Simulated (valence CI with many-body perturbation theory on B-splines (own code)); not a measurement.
Level structure of Cn81+

Computed by configuration interaction combined with many-body perturbation theory (CI+MBPT): three valence electrons over a frozen Dirac-Fock core [Ar] 3d10, a basis of 11 s, 11 p, 9 d, 7 f, 5 g, 2 h, 1 i functions for each j, with the one-electron correlation potential Σ1 (screened to all orders), the two-electron term Σ2, the three-electron term Σ3, Breit, model QED; selected single and double excitations, second order for the rest (own B-spline code, finite nucleus).

The last digits are not significant, and no measured levels were compared; by estimate large intervals hold to a few tenths of a per cent, small ones and those within an open d or f shell to about a per cent. The start configuration was taken from a lighter ion of the sequence.

Levels 1 to 45 of 69, with energies above the lowest level, (4s^2 4p1/2) J=1/2. "Leading %" is the weight of the configuration and term that name the level; weights of strongly mixed levels are sums over their largest components and can fall short. In the jj column 3d3/2^4 stands for four electrons in 3d with j = 3/2.

```csv
No.,Configuration,Term,J,E (Ry),Leading %,Leading jj,g
1,4s²4p,²P°,1/2,0.00,100,4s^2 4p1/2 (100 %),0.643
2,4s4p²,⁴P,1/2,15.49,47,4s 4p1/2^2 (100 %),2.018
3,4s²4p,²P°,3/2,70.91,100,4s^2 4p3/2 (100 %),1.319
4,4s4p²,⁴P,3/2,84.42,87,4s 4p1/2 4p3/2 (100 %),1.607
5,4s4p²,²D,5/2,85.62,65,4s 4p1/2 4p3/2 (99 %),1.321
6,4s4p²,²D,3/2,87.05,54,4s 4p1/2 4p3/2 (95 %),1.018
7,4s4p²,²P,1/2,87.28,68,4s 4p1/2 4p3/2 (100 %),1.305
8,4s²4d,²D,3/2,93.59,95,4s^2 4d3/2 (95 %),0.795
9,4p³,²P°,3/2,102.48,46,4p1/2^2 4p3/2 (94 %),1.303
10,4s4p4d,⁴F°,3/2,105.94,75,4s 4p1/2 4d3/2 (98 %),0.515
11,4s²4d,²D,5/2,106.06,99,4s^2 4d5/2 (99 %),1.188
12,4s4p4d,⁴F°,5/2,107.12,37,4s 4p1/2 4d3/2 (100 %),1.005
13,4s4p4d,⁴D°,1/2,108.84,52,4s 4p1/2 4d3/2 (100 %),0.424
14,4s4p4d,²P°,3/2,109.21,32,4s 4p1/2 4d3/2 (96 %),1.226
15,4s4p4d,⁴P°,5/2,119.70,38,4s 4p1/2 4d5/2 (100 %),1.349
16,4s4p4d,²F°,7/2,120.68,41,4s 4p1/2 4d5/2 (99 %),1.225
17,4s4p4d,²F°,5/2,121.43,50,4s 4p1/2 4d5/2 (99 %),1.033
18,4s4p4d,²P°,3/2,121.61,40,4s 4p1/2 4d5/2 (98 %),1.121
19,4p²4d,²D,3/2,123.61,43,4p1/2^2 4d3/2 (99 %),0.781
20,4s²4f,²F°,5/2,128.59,99,4s^2 4f5/2 (99 %),0.845
21,4s²4f,²F°,7/2,132.74,99,4s^2 4f7/2 (99 %),1.131
22,4p²4d,²D,5/2,137.21,36,4p1/2^2 4d5/2 (97 %),1.184
23,4s4p4f,⁴G,5/2,142.03,67,4s 4p1/2 4f5/2 (99 %),0.694
24,4s4p4f,²G,7/2,143.07,36,4s 4p1/2 4f5/2 (99 %),0.985
25,4s4p4f,²D,5/2,143.68,31,4s 4p1/2 4f5/2 (99 %),1.057
26,4s4p4f,⁴F,3/2,143.73,46,4s 4p1/2 4f5/2 (100 %),0.650
27,4s4p4f,⁴D,7/2,146.44,39,4s 4p1/2 4f7/2 (100 %),1.219
28,4s4p4f,²G,9/2,147.49,42,4s 4p1/2 4f7/2 (100 %),1.174
29,4s4p4f,²G,7/2,147.81,43,4s 4p1/2 4f7/2 (99 %),1.048
30,4s4p4f,²D,5/2,148.02,42,4s 4p1/2 4f7/2 (97 %),1.067
31,4s4p²,⁴P,5/2,155.96,65,4s 4p3/2^2 (100 %),1.445
32,4s4p²,²S,1/2,158.13,67,4s 4p3/2^2 (100 %),1.962
33,4s4p²,²P,3/2,158.50,57,4s 4p3/2^2 (100 %),1.187
34,4p²4f,²F°,5/2,159.49,42,4p1/2^2 4f5/2 (99 %),0.843
35,4p²4f,²F°,7/2,163.93,38,4p1/2^2 4f7/2 (100 %),1.131
36,4p³,⁴S°,3/2,172.73,54,4p1/2 4p3/2^2 (98 %),1.447
37,4p³,²D°,5/2,172.90,92,4p1/2 4p3/2^2 (92 %),1.180
38,4p³,²P°,1/2,173.98,95,4p1/2 4p3/2^2 (95 %),0.652
39,4s4p4d,⁴D°,3/2,178.01,45,4s 4p3/2 4d3/2 (100 %),1.260
40,4s4p4d,⁴P°,1/2,178.05,82,4s 4p3/2 4d3/2 (99 %),2.183
41,4s4p4d,⁴D°,5/2,178.11,42,4s 4p3/2 4d3/2 (95 %),1.212
42,4s4p4d,²F°,7/2,178.63,46,4s 4p3/2 4d3/2 (99 %),1.200
43,4s4p4d,²D°,3/2,180.21,58,4s 4p3/2 4d3/2 (98 %),0.982
44,4s4p4d,²F°,5/2,180.66,63,4s 4p3/2 4d3/2 (97 %),0.954
45,4s4p4d,²P°,1/2,180.90,69,4s 4p3/2 4d3/2 (96 %),0.581
```

The ionisation energy to 4s² ¹S0 of the next ion comes out as 7767.5 eV. All 69 levels together are meant to be complete up to 208.51 Ry.

Time and hardware: the run behind this took 3.1 min (wall time) on one thread of Intel Xeon Platinum 8488C (Sapphire Rapids). The host was shared with other jobs.
